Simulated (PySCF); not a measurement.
PySCF input (PW6B95/def2-TZVPD):

```python
from pyscf import gto, scf, dft

mol = gto.M(
    atom='''
    As   -0.02388811   -0.04908631   -0.02812370
    H    -0.00211194    1.45250692   -0.32091890
    H     0.79041952    0.16734137    1.24900104
    ''',
    basis='def2-tzvpd',
    charge=0,
    spin=1,
    verbose=4,
)

mf = dft.UKS(mol, xc='pw6b95').density_fit(auxbasis='def2-universal-jkfit')
mf.grids.level = 3
mf.conv_tol = 1e-9
mf.max_cycle = 100
mf.max_memory = 1500
mf.kernel()
if not mf.converged:
    mf = mf.newton()
    mf.kernel(mf.make_rdm1())
for _ in range(2):
    mo, _, stable, _ = mf.stability(return_status=True)
    if stable:
        break
    mf.kernel(mf.make_rdm1(mo, mf.mo_occ))
mf.analyze()
```

Output:

```
PySCF version 2.14.0

[INPUT] verbose = 4
[INPUT] num. atoms = 3
[INPUT] num. electrons = 35
[INPUT] charge = 0
[INPUT] spin (= nelec alpha-beta = 2S) = 1
[INPUT] symmetry False subgroup None
[INPUT] Mole.unit = angstrom
[INPUT] Symbol           X                Y                Z      unit          X                Y                Z       unit  Magmom
[INPUT]  1 As    -0.023888110000  -0.049086310000  -0.028123700000 AA   -0.045141985533  -0.092759682365  -0.053146090609 Bohr   0.0
[INPUT]  2 H     -0.002111940000   1.452506920000  -0.320918900000 AA   -0.003990988192   2.744840272836  -0.606448829197 Bohr   0.0
[INPUT]  3 H      0.790419520000   0.167341370000   1.249001040000 AA    1.493676416310   0.316229358610   2.360269894897 Bohr   0.0

nuclear repulsion = 23.0697818474998
number of shells = 28
number of NR pGTOs = 131
number of NR cGTOs = 72
basis = def2-tzvpd
ecp = {}

******** <class 'pyscf.df.df_jk.DFUKS'> ********
method = DFUKS
initial guess = minao
damping factor = 0
level_shift factor = 0
DIIS = <class 'pyscf.scf.diis.CDIIS'>
diis_start_cycle = 1
diis_space = 8
diis_damp = 0
SCF conv_tol = 1e-09
SCF conv_tol_grad = None
SCF max_cycles = 100
direct_scf = False
number electrons alpha = 18  beta = 17
XC library pyscf.dft.libxc version 7.1.2
    S. Lehtola, C. Steigemann, M. J. T. Oliveira, and M. A. L. Marques,  SoftwareX 7, 1–5 (2018)
XC functionals = pw6b95
    Y. Zhao and D. G. Truhlar,  J. Phys. Chem. A 109, 5656 (2005)
radial grids:
    Treutler-Ahlrichs [JCP 102, 346 (1995); DOI:10.1063/1.469408] (M4) radial grids

becke partition: Becke, JCP 88, 2547 (1988); DOI:10.1063/1.454033
pruning grids: <function nwchem_prune>
grids dens level: 3
symmetrized grids: False
atomic radii adjust function: <function treutler_atomic_radii_adjust>
small_rho_cutoff = 0
Set gradient conv threshold to 3.16228e-05
tot grids = 40040
******** <class 'pyscf.df.df.DF'> ********
auxbasis = def2-universal-jkfit
init E= -2237.19891793396
  alpha nocc = 18  HOMO = -0.208784347340187  LUMO = -0.0158163014829295
  beta  nocc = 17  HOMO = -0.31909704802124  LUMO = -0.20878434734019

WARN: HOMO -0.208784347340187 >= LUMO -0.20878434734019

cycle= 1 E= -2238.07142754691  delta_E= -0.873  |g|= 0.23  |ddm|= 1.06
  alpha nocc = 18  HOMO = -0.251631739120804  LUMO = 0.00852160988288109
[...]
  beta  nocc = 17  HOMO = -0.306749648407695  LUMO = -0.118322160116464
  HOMO = -0.249946945614  LUMO = -0.118322160116  gap/eV = 3.58169
Extra cycle  E= -2238.07936134794  delta_E=    0  |g|= 8.12e-07  |ddm|= 4.25e-06
converged SCF energy = -2238.07936134794  <S^2> = 0.75324703  2S+1 = 2.0032444
uhf_internal: lowest eigs of H = [0.21392547 0.33442175 0.39166562]
<class 'pyscf.df.df_jk.DFUKS'> wavefunction is stable in the internal stability analysis
**** SCF Summaries ****
Total Energy =                       -2238.079361347941358
Nuclear Repulsion Energy =              23.069781847499815
One-electron Energy =                -3161.751571311960106
Two-electron Energy =                  900.602428116519150
Two-electron Coulomb Energy =          985.438073634768443
DFT Exchange-Correlation Energy =      -84.835645518249265
HOMO-LUMO gap [eV] =                     3.581692847968312
**** MO energy ****
                             alpha | beta                alpha | beta
MO #1   energy= -426.710407088043  | -426.708619906836  occ= 1 | 1
MO #2   energy= -54.1013603895992  | -54.1005456669007  occ= 1 | 1
MO #3   energy= -48.3492185605975  | -48.3463189068614  occ= 1 | 1
MO #4   energy= -48.3469094878072  | -48.3454127828011  occ= 1 | 1
MO #5   energy= -48.3459640069775  | -48.3452312079854  occ= 1 | 1
MO #6   energy= -7.0976882610208   | -7.09504061150726  occ= 1 | 1
MO #7   energy= -5.14039952083042  | -5.13458574541945  occ= 1 | 1
MO #8   energy= -5.13558210508444  | -5.13233562882717  occ= 1 | 1
MO #9   energy= -5.13230524464628  | -5.13141630710053  occ= 1 | 1
MO #10  energy= -1.69615699017574  | -1.69131890542176  occ= 1 | 1
MO #11  energy= -1.69534550409686  | -1.69100858313766  occ= 1 | 1
MO #12  energy= -1.69262326051601  | -1.69064919492447  occ= 1 | 1
MO #13  energy= -1.69122201901425  | -1.68835920019254  occ= 1 | 1
MO #14  energy= -1.68943679410739  | -1.68806825229006  occ= 1 | 1
MO #15  energy= -0.646205427686803 | -0.616706447319322 occ= 1 | 1
MO #16  energy= -0.380963508086991 | -0.375435620401267 occ= 1 | 1
MO #17  energy= -0.319673630739293 | -0.306749648407695 occ= 1 | 1
MO #18  energy= -0.249946945613822 | -0.118322160116464 occ= 1 | 0
MO #19  energy= 0.00603281833039482 | 0.0103516096577954 occ= 0 | 0
MO #20  energy= 0.0154502937910044 | 0.0201461368394362 occ= 0 | 0
MO #21  energy= 0.0747730995481763 | 0.0894442072844619 occ= 0 | 0
MO #22  energy= 0.100296773093146  | 0.10258049330095   occ= 0 | 0
MO #23  energy= 0.10242994590972   | 0.110691545781304  occ= 0 | 0
MO #24  energy= 0.104624700503953  | 0.11279799822498   occ= 0 | 0
MO #25  energy= 0.12006472827843   | 0.120710309899041  occ= 0 | 0
MO #26  energy= 0.138126783315114  | 0.140541105323223  occ= 0 | 0
MO #27  energy= 0.188475494722361  | 0.192054357814191  occ= 0 | 0
MO #28  energy= 0.193746108472405  | 0.203056943208395  occ= 0 | 0
MO #29  energy= 0.198162993516425  | 0.206475169453406  occ= 0 | 0
MO #30  energy= 0.247833831947583  | 0.250395459241601  occ= 0 | 0
MO #31  energy= 0.253847096976723  | 0.253928485061461  occ= 0 | 0
MO #32  energy= 0.258162077623091  | 0.260899306337083  occ= 0 | 0
MO #33  energy= 0.359835604057362  | 0.376579185369696  occ= 0 | 0
MO #34  energy= 0.368440583925875  | 0.387981378008055  occ= 0 | 0
MO #35  energy= 0.374134667047252  | 0.393066312141615  occ= 0 | 0
MO #36  energy= 0.375033832229029  | 0.398384243577989  occ= 0 | 0
MO #37  energy= 0.426974061395002  | 0.442687770189958  occ= 0 | 0
MO #38  energy= 0.439807330815476  | 0.448594901786684  occ= 0 | 0
MO #39  energy= 0.474486627372763  | 0.484190007431527  occ= 0 | 0
MO #40  energy= 0.551877040256546  | 0.558520716619012  occ= 0 | 0
MO #41  energy= 0.568206726702207  | 0.5766301081627    occ= 0 | 0
MO #42  energy= 0.64264032867837   | 0.64823254432508   occ= 0 | 0
MO #43  energy= 0.8116572439579    | 0.824802142775421  occ= 0 | 0
MO #44  energy= 1.13431879575113   | 1.15898549511184   occ= 0 | 0
MO #45  energy= 1.14400942716325   | 1.16274261384418   occ= 0 | 0
MO #46  energy= 1.14643844848668   | 1.16315097553828   occ= 0 | 0
MO #47  energy= 1.14811633230905   | 1.18190109801733   occ= 0 | 0
MO #48  energy= 1.18274551718873   | 1.21609624738789   occ= 0 | 0
MO #49  energy= 1.18564139897085   | 1.22316971783669   occ= 0 | 0
MO #50  energy= 1.20491343835788   | 1.23219467461816   occ= 0 | 0
MO #51  energy= 1.2065637130043    | 1.23409461487726   occ= 0 | 0
MO #52  energy= 1.22022946964722   | 1.2382459391209    occ= 0 | 0
MO #53  energy= 1.25164393673285   | 1.26522180377233   occ= 0 | 0
MO #54  energy= 1.35892720211939   | 1.3860181819028    occ= 0 | 0
MO #55  energy= 1.41117758443265   | 1.43412220035709   occ= 0 | 0
MO #56  energy= 1.76129337566043   | 1.76327877810795   occ= 0 | 0
MO #57  energy= 1.80511129193295   | 1.82098071006334   occ= 0 | 0
MO #58  energy= 1.90558176898313   | 1.91858530707274   occ= 0 | 0
MO #59  energy= 2.00053279423549   | 2.0036362377503    occ= 0 | 0
MO #60  energy= 2.26259025261242   | 2.26860844938568   occ= 0 | 0
MO #61  energy= 2.28140559910038   | 2.3141877154569    occ= 0 | 0
MO #62  energy= 2.30897156065243   | 2.31667777671394   occ= 0 | 0
MO #63  energy= 2.50024913636904   | 2.50515710872764   occ= 0 | 0
MO #64  energy= 2.54281539648781   | 2.54341392521147   occ= 0 | 0
MO #65  energy= 2.78984968006052   | 2.79772175084091   occ= 0 | 0
MO #66  energy= 2.97155002243381   | 2.9798095798672    occ= 0 | 0
MO #67  energy= 3.19804579401157   | 3.22488309727064   occ= 0 | 0
MO #68  energy= 3.20104332081173   | 3.22496110649916   occ= 0 | 0
MO #69  energy= 3.21688061343853   | 3.22745748151814   occ= 0 | 0
MO #70  energy= 3.24470031415843   | 3.27784113431866   occ= 0 | 0
MO #71  energy= 3.57645299496397   | 3.59175377422109   occ= 0 | 0
MO #72  energy= 6.12327770541092   | 6.1350477945497    occ= 0 | 0

To work with the spin densities directly, `use mulliken_meta_spin()` only printing them here.

 ** Mulliken spin pop alpha/beta on meta-lowdin orthogonal AOs **
 ** Mulliken Spin Density (per AO)  **
spin_pop of  0 As 1s       -0.00000
spin_pop of  0 As 2s       -0.00000
spin_pop of  0 As 3s        0.00002
spin_pop of  0 As 4s        0.01654
spin_pop of  0 As 5s       -0.00036
spin_pop of  0 As 6s        0.00012
spin_pop of  0 As 7s       -0.00000
spin_pop of  0 As 2px       0.00000
spin_pop of  0 As 2py       0.00000
spin_pop of  0 As 2pz       0.00000
spin_pop of  0 As 3px       0.00005
spin_pop of  0 As 3py      -0.00000
spin_pop of  0 As 3pz       0.00002
spin_pop of  0 As 4px       0.71750
spin_pop of  0 As 4py       0.02144
spin_pop of  0 As 4pz       0.28185
spin_pop of  0 As 5px       0.00039
spin_pop of  0 As 5py       0.00041
spin_pop of  0 As 5pz       0.00042
spin_pop of  0 As 6px      -0.00002
spin_pop of  0 As 6py      -0.00004
spin_pop of  0 As 6pz      -0.00005
spin_pop of  0 As 3dxy     -0.00004
spin_pop of  0 As 3dyz     -0.00003
spin_pop of  0 As 3dz^2    -0.00004
spin_pop of  0 As 3dxz     -0.00006
spin_pop of  0 As 3dx2-y2   -0.00005
[...]
```
